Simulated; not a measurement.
Reaction (substitution at a C–C bond): `C[C](C)([GaH2])CO` + H₂S → `OCS` + `C[CH](C)[GaH2]`

Computed with an electronic-structure code on PBE0-D4/def2-TZVP structures; ΔE is electronic, products minus reactants. CBS: MP2 limit from def2 TZ/QZ plus the TZ coupled-cluster correction, frozen cores. This one scheme is used for every species. DFT in def2-TZVPP. For Ga outer-core shells are correlated without core-valence functions, which leaves a few kJ/mol of doubt a bond. Scalar relativity is left out up to krypton. Each species was taken in one conformer, which may not be the lowest. Close contacts that the SMILES don't draw, and that count in the energies: O···Ga 2.22 Å in `C[C](C)([GaH2])CO`.

```csv
level,ΔE (kcal/mol)
r2SCAN-D4,13.4
SCS-MP2/def2-QZVPP,13.5
```

(1) What does CCSD(T)/CBS give? (Estimate.)

Largest T1 diagnostic among the species: 0.011.

## Answers

(1) The program gave: +14.0 kcal/mol. The listed levels differ from it by -0.6, -0.5 kcal/mol.

From BLYP to BHLYP (50 % exact exchange), in def2-TZVPP and without D4, ΔE moves by +3.1 kcal/mol. The D4 term adds +3.0 kcal/mol with B3LYP and +1.7 kcal/mol with PBE0; it sums over pairs of atoms, weighted by their polarisabilities, and B3LYP, whose exchange is more repulsive, gets the larger term. In def2-TZVPP, CCSD(T) changes the Hartree–Fock value by +6.3 kcal/mol (the triples alone add +0.8 kcal/mol) and MP2 changes it by +6.7 kcal/mol.

B3LYP here is the variant with VWN-RPA as its local correlation; programs differ in this.

CCSD(T)/CBS has its own doubt, a few kJ/mol and more with outer-core shells, so smaller differences from it don't rank the levels.

Wall-clock times of runs on species here (3 to 17 atoms): PBE0-D4/def2-TZVPP single point (4 runs), 0.25 to 4.4 s each on 2 to 4 threads, plus one NVIDIA H100 GPU for one of the runs; PBE0-D4/def2-TZVP vibrational analysis (3 runs), 2.9 s to 2.5 min each on 2 to 4 threads. They ran on various AMD EPYC, Arm Neoverse and Intel Xeon processors (where recorded). Some hosts and some GPUs were shared, and the program was a development build.
